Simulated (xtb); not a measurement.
xtb input:

```bash
xtb mol.xyz --gfn 1 --sp --chrg 0 --uhf 0
```
mol.xyz:
```
3

Si     0.01682677     0.02100607     1.18504847
Br     0.95298677    -1.49153430    -0.22422480
Br    -0.95971748     1.48313187    -0.24979458
```

Problem. Which total energy does the run end on?

Solution. -9.66036 Eh (GFN1-xTB).
